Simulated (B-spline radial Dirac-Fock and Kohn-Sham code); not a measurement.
# How the binding energies of Bh⁷⁷⁺ add up

System: Bh⁷⁷⁺ in the configuration [Ar] 3d10 4s2 (predicted ground configuration); nuclear rms radius 5.9733 fm (A = 270).

Input file task.json (cfg lists n, l and occupation; rrms is the nuclear radius in fm):

```json
{"items": [{
  "Z": 107,
  "q": 77,
  "cfg": [[1, 0, 2], [2, 0, 2], [2, 1, 6], [3, 0, 2], [3, 1, 6], [3, 2, 10], [4, 0, 2]],
  "A": 270,
  "rrms": 5.9733,
  "do": ["binding"]
}]}
```

Command: `python xray_run.py task.json out`

Method: multi-electron Dirac-Fock with separately optimised hole states, Breit and Lamb-shift corrections added in first order. Computed with a radial B-spline solver. No correlation. Energies are counted from the vacuum level.

All terms are in eV, carry their sign (relaxation lowers the binding energy) and add up to the binding energy; ⟨r⟩ is the mean radius of the orbital in the initial state.

```csv
subshell,−ε (Koopmans),relaxation,Breit,QED,binding energy,⟨r⟩ (bohr)
1s,175883.4,-69.19,-823.67,-445.50,174545.0,0.011
2s,39568.8,-24.16,-113.52,-82.67,39348.5,0.044
2p1/2,38564.6,-30.53,-188.28,-14.39,38331.4,0.035
2p3/2,30122.5,-21.81,-86.48,-12.45,30001.8,0.047
3s,14310.0,-4.24,-26.99,-19.83,14258.9,0.114
3p1/2,13856.2,-5.41,-43.58,-4.18,13803.1,0.106
3p3/2,11732.0,-3.46,-19.57,-3.99,11705.0,0.126
3d3/2,11079.7,-5.16,-18.80,0.89,11056.6,0.107
3d5/2,10691.0,-4.38,-13.00,0.03,10673.7,0.113
4s,7054.1,-0.43,-9.61,-6.90,7037.2,0.226
```

For the deepest level, K (1s), the Breit terms make up -0.472 % of the binding energy, QED -0.255 % and orbital relaxation -0.040 %.

Going to the tabulated ground configuration of the next ion removes an electron from N1 (4s), computed at 7037.2 eV. NIST lists 7040 ± 120 eV as the ionisation energy of this species (theoretical), +2.82 eV from the computed value, within the stated uncertainty.
